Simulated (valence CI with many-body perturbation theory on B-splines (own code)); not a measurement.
# E1 line list for Sg⁺

Calculated by relativistic CI+MBPT: five valence electrons over a frozen Dirac-Fock core [Rn] 5f14, a basis of 7 s, 7 p, 8 d, 6 f, 4 g, 1 h functions for each j, with the one-electron correlation potential Σ1, the two-electron term Σ2, the three-electron term Σ3, Breit, model QED; selected CI, second order for the rest, scaled by the run's own slope (own B-spline code, finite nucleus).

For open d shells near neutrality this method errs by about 400 cm⁻¹ on average, and by 1,000 to 3,000 in the worst levels. Among the levels kept, up to 1300 cm⁻¹ of a level comes from second order outside the variational space, and about a tenth of that is noise between levels of different J, which matters for small intervals.

Lines 1 to 50 of 111 in falling wavelength, among levels below 38514 cm⁻¹, chosen from the strongest by gf and those to the six lowest levels. Wavelengths and rates use the calculated energies, so an error of 400 cm⁻¹ moves a line at 24810 Å by 9.9 % and its rate by three times that or more. Electric multipoles are in the length gauge, E1 and E2 with the static RPA response of the core. Weak lines are less certain than strong ones. Lines between different terms over intervals too small for the method are left out, as are lines whose strength nearly cancels. The highest levels of a list are the least certain.

Levels are named by their leading jj configuration (3d3/2^4 stands for four electrons in 3d with j = 3/2), which in mixed levels can hold well under half, so a name can repeat and another be missing. Letters in brackets count levels of one name in rising energy.

```csv
λ vac (Å),Upper,Lower,A (s⁻¹),S (a.u.)
24810,(6d5/2^3 7s^2) J=3/2,(6d3/2^2 7s^2 7p1/2) J=5/2,1.94e+02,5.84e-03
24460,(6d3/2^2 6d5/2^2 7s) J=7/2 [b],(6d3/2^2 7s^2 7p1/2) J=5/2,4.00e+01,2.31e-03
23670,(6d3/2^2 6d5/2^2 7s) J=1/2 [b],(6d3/2^2 6d5/2 7s 7p1/2) J=3/2,5.81e+02,7.61e-03
22870,(6d3/2^2 6d5/2^2 7s) J=1/2 [b],(6d3/2^2 6d5/2 7s 7p1/2) J=1/2,1.77e+02,2.09e-03
22120,(6d3/2^2 6d5/2^2 7s) J=5/2 [c],(6d3/2^3 7s 7p1/2) J=3/2,4.17e+01,1.34e-03
21970,(6d3/2^2 6d5/2 7s 7p1/2) J=7/2,(6d3/2^2 6d5/2^2 7s) J=5/2 [c],1.01e+02,4.22e-03
20240,(6d3/2^2 6d5/2 7s 7p1/2) J=3/2,(6d3/2^2 6d5/2^2 7s) J=5/2 [b],3.65e+02,5.97e-03
19560,(6d3/2^2 6d5/2 7s 7p1/2) J=7/2,(6d3/2^2 6d5/2^2 7s) J=7/2 [b],1.32e+02,3.89e-03
18960,(6d3/2^2 6d5/2^2 7s) J=3/2,(6d3/2^3 7s 7p1/2) J=3/2,8.51e+02,1.14e-02
17370,(6d3/2^2 6d5/2 7s 7p1/2) J=1/2,(6d3/2^3 6d5/2 7s) J=3/2 [b],2.03e+03,1.05e-02
17180,(6d3/2^2 7s^2 7p1/2) J=5/2,(6d3/2 6d5/2^2 7s^2) J=5/2 [b],7.04e+02,1.06e-02
16930,(6d3/2^2 6d5/2 7s 7p1/2) J=3/2,(6d3/2^3 6d5/2 7s) J=3/2 [b],1.17e+02,1.12e-03
16810,(6d3/2^3 7s 7p1/2) J=3/2,(6d3/2 6d5/2^2 7s^2) J=5/2 [b],1.09e+02,1.02e-03
16220,(6d3/2 6d5/2 7s^2 7p1/2) J=3/2,(6d3/2^2 6d5/2^2 7s) J=5/2 [b],1.96e+03,1.65e-02
15620,(6d3/2^2 6d5/2 7s 7p1/2) J=5/2,(6d3/2^3 6d5/2 7s) J=3/2 [b],1.37e+03,1.55e-02
14050,(6d3/2^2 7s^2 7p1/2) J=5/2,(6d3/2 6d5/2^2 7s^2) J=3/2 [a],4.04e+02,3.31e-03
14020,(6d3/2 6d5/2 7s^2 7p1/2) J=3/2,(6d3/2^3 6d5/2 7s) J=3/2 [b],2.05e+02,1.12e-03
13920,(6d3/2 6d5/2 7s^2 7p1/2) J=5/2,(6d3/2^2 6d5/2^2 7s) J=5/2 [b],1.78e+02,1.42e-03
13810,(6d3/2^3 7s 7p1/2) J=3/2,(6d3/2 6d5/2^2 7s^2) J=3/2 [a],1.05e+03,5.47e-03
13090,(6d3/2^3 7s 7p1/2) J=1/2,(6d3/2 6d5/2^2 7s^2) J=1/2,1.96e+04,4.34e-02
12880,(6d3/2^2 6d5/2 7s 7p1/2) J=1/2,(6d3/2^4 7s) J=1/2 [b],3.92e+03,8.27e-03
11910,(6d3/2^2 6d5/2^2 7s) J=1/2 [b],(6d3/2^3 7s 7p1/2) J=1/2,5.43e+02,9.05e-04
11890,(6d3/2 6d5/2 7s^2 7p1/2) J=5/2,(6d3/2 6d5/2^2 7s^2) J=7/2 [b],8.59e+02,4.28e-03
11770,(6d3/2^2 6d5/2 7s 7p1/2) J=7/2,(6d3/2^2 6d5/2^2 7s) J=5/2 [b],3.62e+03,2.33e-02
11750,(6d3/2^2 7s^2 7p1/2) J=5/2,(6d3/2 6d5/2^2 7s^2) J=7/2 [a],1.41e+03,6.79e-03
11730,(6d3/2^2 6d5/2 7s 7p1/2) J=3/2,(6d3/2 6d5/2^2 7s^2) J=5/2 [c],7.81e+02,2.49e-03
11520,(6d3/2^2 6d5/2^2 7s) J=5/2 [d],(6d3/2^2 7s^2 7p1/2) J=5/2,7.43e+02,3.36e-03
11450,(6d3/2 6d5/2^2 7s^2) J=3/2 [b],(6d3/2^3 7s 7p1/2) J=1/2,1.34e+03,3.96e-03
10940,(6d3/2 6d5/2 7s^2 7p1/2) J=3/2,(6d3/2^4 7s) J=1/2 [b],3.50e+04,9.05e-02
10730,(6d3/2^2 6d5/2 7s 7p1/2) J=7/2,(6d3/2^2 6d5/2^2 7s) J=9/2 [a],8.05e+02,3.93e-03
10510,(6d3/2^2 6d5/2^2 7s) J=5/2 [e],(6d3/2^3 7s 7p1/2) J=3/2,2.05e+02,7.04e-04
10290,(6d3/2^2 6d5/2 7s 7p1/2) J=7/2,(6d3/2 6d5/2^2 7s^2) J=7/2 [b],2.95e+02,1.27e-03
10260,(6d3/2^2 6d5/2^2 7s) J=1/2 [b],(6d3/2^3 7s 7p1/2) J=3/2,4.45e+03,4.75e-03
10250,(6d3/2 6d5/2 7s^2 7p1/2) J=3/2,(6d3/2 6d5/2^2 7s^2) J=5/2 [c],1.65e+03,3.50e-03
9920,(6d3/2 6d5/2^2 7s^2) J=3/2 [b],(6d3/2^3 7s 7p1/2) J=3/2,1.25e+03,2.40e-03
9821,(6d3/2 6d5/2 7s^2 7p1/2) J=5/2,(6d3/2^3 6d5/2 7s) J=7/2,1.84e+04,5.17e-02
9797,(6d3/2 6d5/2^2 7s^2) J=3/2 [b],(6d3/2^2 7s^2 7p1/2) J=5/2,3.33e+03,6.17e-03
9670,(6d3/2^2 7s^2 7p1/2) J=5/2,(6d3/2^2 6d5/2^2 7s) J=7/2 [a],3.47e+02,9.30e-04
9292,(6d3/2^3 7s 7p1/2) J=3/2,(6d3/2 6d5/2^2 7s^2) J=5/2 [a],4.53e+02,7.18e-04
8701,(6d3/2^2 6d5/2 7s 7p1/2) J=7/2,(6d3/2^3 6d5/2 7s) J=7/2,2.92e+03,7.59e-03
8575,(6d3/2^2 6d5/2 7s 7p1/2) J=1/2,(6d3/2 6d5/2^2 7s^2) J=1/2,2.44e+04,1.52e-02
8468,(6d3/2^2 6d5/2 7s 7p1/2) J=3/2,(6d3/2 6d5/2^2 7s^2) J=1/2,2.23e+04,2.67e-02
8358,(6d3/2^2 6d5/2 7s 7p1/2) J=5/2,(6d3/2 6d5/2^2 7s^2) J=5/2 [b],1.71e+03,2.96e-03
8278,(6d3/2^2 6d5/2 7s 7p1/2) J=7/2,(6d3/2 6d5/2^2 7s^2) J=5/2 [c],1.07e+03,2.39e-03
7927,(6d3/2^2 6d5/2 7s 7p1/2) J=1/2,(6d3/2 6d5/2^2 7s^2) J=3/2 [a],1.32e+04,6.47e-03
7835,(6d3/2^2 6d5/2 7s 7p1/2) J=3/2,(6d3/2 6d5/2^2 7s^2) J=3/2 [a],5.99e+03,5.69e-03
7672,(6d3/2 6d5/2 7s^2 7p1/2) J=3/2,(6d3/2 6d5/2^2 7s^2) J=1/2,1.13e+03,1.01e-03
7621,(6d3/2^2 7s^2 7p1/2) J=5/2,(6d3/2^2 6d5/2^2 7s) J=5/2 [a],1.46e+03,1.91e-03
7548,(6d3/2^3 7s 7p1/2) J=3/2,(6d3/2^2 6d5/2^2 7s) J=5/2 [a],7.95e+02,6.75e-04
7542,(6d3/2^2 6d5/2 7s 7p1/2) J=5/2,(6d3/2 6d5/2^2 7s^2) J=3/2 [a],1.55e+03,1.97e-03
```

The run behind this needed 15 min (wall time) on one thread of Intel Xeon at 2.3 GHz. The host was shared with other jobs, which can slow a run.
